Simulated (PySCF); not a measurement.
## Computed vibrations of Ce(OCH3)3

Ce(OCH3)3 (singlet in the valence; each metal's 4f electrons, 1 of them, lie in its core potential, out of spins and levels). PySCF 2.14.0, RKS PBE0, Ce lcecp-1-SVP with ECP47, O def2-SVP, C def2-SVP, H def2-SVP; non-relativistic Hamiltonian with scalar-relativistic core potentials where named; density fitting; no spin-orbit coupling. Central differences of gradients.

```xyz
16

Ce    0.0000    0.0000    0.0000
O     2.1635    0.0034    0.0000
C     3.5426   -0.0014    0.0000
H     3.9612    0.5139   -0.8881
H     3.9612    0.5139    0.8881
H     3.9608   -1.0285    0.0000
O    -1.0847    1.8720    0.0000
C    -1.7701    3.0687    0.0000
H    -2.4256    3.1735   -0.8881
H    -2.4256    3.1735    0.8881
H    -1.0897    3.9444    0.0000
O    -1.0788   -1.8754    0.0000
C    -1.7725   -3.0673    0.0000
H    -1.5355   -3.6874   -0.8881
H    -1.5355   -3.6874    0.8881
H    -2.8711   -2.9159    0.0000
```

Run from Python with OMP_NUM_THREADS=4. Where DIIS fails, smearing, a level shift and second-order steps follow.
It took 4.8 min on 4 threads of AMD EPYC 7R43 64-Core Processor (Zen 3), with other jobs on the host.

**Question.** What are the harmonic wavenumbers and infrared intensities?

**Answer.** Modes are labelled in C3h; negative numbers are unstable modes, those under 60 cm⁻¹ near the noise; a finer grid moves soft modes by up to 10 cm⁻¹.
```csv
cm⁻¹,km/mol,symmetry
-50,–,e''
-50,–,e''
-50,–,a''
-27,–,a''
46,0.1,e'
46,0.1,e'
92,0.0,a'
152,0.0,e''
152,0.0,e''
156,29.4,e'
156,29.4,e'
186,111.4,a''
405,0.0,a'
417,179.8,e'
417,179.8,e'
1178,0.0,a'
1180,7.4,e'
1180,7.4,e'
1180,0.0,e''
1180,0.0,e''
1180,4.4,a''
1211,732.6,e'
1211,732.6,e'
1247,0.0,a'
1468,11.7,e'
1468,11.7,e'
1469,0.0,a'
1472,2.9,a''
1472,0.0,e''
1472,0.0,e''
1472,61.0,e'
1472,61.0,e'
1477,0.0,a'
2966,292.0,e'
2966,292.0,e'
2970,0.0,a'
3038,0.0,a'
3039,98.7,e'
3039,98.7,e'
3039,0.0,e''
3039,0.0,e''
3040,191.2,a''
```

**Question.** Is this a minimum?

**Answer.** Probably not: 4 unstable, though so soft as to be near the noise; the lowest moves the atoms so:
```
Ce   0.00  0.00  0.00
O    0.00  0.00  0.01
C    0.00  0.00  0.00
H    0.00  0.40  0.23
H    0.00 -0.40  0.23
H    0.00  0.00 -0.47
O    0.00  0.00 -0.01
C    0.00  0.00 -0.02
H    0.13  0.07 -0.11
H   -0.13 -0.07 -0.11
H    0.00  0.00  0.16
O    0.00  0.00  0.01
C    0.00  0.00  0.02
H   -0.22  0.12 -0.13
H    0.22 -0.12 -0.13
H    0.00  0.00  0.31
```

An lcecp potential fixes the number of 4f electrons, so in runs with it no electron can move into or out of that shell.
